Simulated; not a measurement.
Frontier orbitals of C3H8CdO, SMILES `C[CH](C)[Cd][OH]`.

```json
{"atom": "C1", "x (Å)": "0.3165", "y (Å)": "0.6620", "z (Å)": "1.4091"}
{"atom": "C2", "x (Å)": "-0.4513", "y (Å)": "-0.1127", "z (Å)": "0.3472"}
{"atom": "C3", "x (Å)": "-1.2421", "y (Å)": "0.8209", "z (Å)": "-0.5586"}
{"atom": "Cd4", "x (Å)": "0.8104", "y (Å)": "-1.4057", "z (Å)": "-0.7564"}
{"atom": "O5", "x (Å)": "1.9202", "y (Å)": "-2.7152", "z (Å)": "-1.7439"}
{"atom": "H6", "x (Å)": "0.8378", "y (Å)": "0.0072", "z (Å)": "2.1116"}
{"atom": "H7", "x (Å)": "1.0610", "y (Å)": "1.3316", "z (Å)": "0.9684"}
{"atom": "H8", "x (Å)": "-0.3679", "y (Å)": "1.2911", "z (Å)": "1.9943"}
{"atom": "H9", "x (Å)": "-1.1534", "y (Å)": "-0.7871", "z (Å)": "0.8489"}
{"atom": "H10", "x (Å)": "-1.8534", "y (Å)": "0.2815", "z (Å)": "-1.2862"}
{"atom": "H11", "x (Å)": "-0.5896", "y (Å)": "1.4998", "z (Å)": "-1.1156"}
{"atom": "H12", "x (Å)": "-1.9190", "y (Å)": "1.4493", "z (Å)": "0.0360"}
{"atom": "H13", "x (Å)": "2.6307", "y (Å)": "-2.3226", "z (Å)": "-2.2548"}
```

Total charge 0; spin multiplicity 1. Correlated methods include outer-core shells of Cd, which these sets cover unevenly. Cd: def2 effective core potential. The geometry is a stationary point of PBE0-D4/def2-TZVP. It is one conformer, not always the lowest. Basis def2-TZVPP.

| functional | HOMO (eV) | LUMO (eV) | gap (eV) |
| --- | --- | --- | --- |
| PBE | -5.91 | -1.36 | 4.55 |
| BLYP | -5.82 | -1.34 | 4.48 |
| PBE0 | -7.02 | -0.57 | 6.45 |
| B3LYP | -6.87 | -0.88 | 5.99 |
| LC-ωPBE | -9.55 | 1.42 | 10.97 |
| ωB97M-V | -9.14 | 0.90 | 10.04 |

A quarter of exact exchange (PBE0) shifts PBE's HOMO by −1.11 eV and its LUMO by +0.79 eV; full exchange at long range (ωB97M-V) shifts them by −3.23 and +2.26 eV. The gap opens from 4.55 to 10.04 eV, since occupied levels lose self-interaction and empty ones feel all the electrons. A positive LUMO is unbound and depends on the basis.

B3LYP here is the variant with VWN-RPA as its local correlation; programs differ in this. LC-ωPBE has ω = 0.4 bohr⁻¹.

Wall-clock times of runs on this molecule (13 atoms): LC-wPBE/def2-TZVPP single point, 2.8 s; PBE0-D4/def2-TZVPP single point, 3.3 s; B97M-V/def2-TZVPP single point, 12 s; wB97M-V/def2-TZVPP single point, 14 s; PBE0-D4/def2-TZVP relaxation, 25 s; PBE0-D4/def2-TZVP vibrational analysis, 3.1 min. They ran on 4 threads of Arm Neoverse V2. The hosts were shared, and the program was a development build.
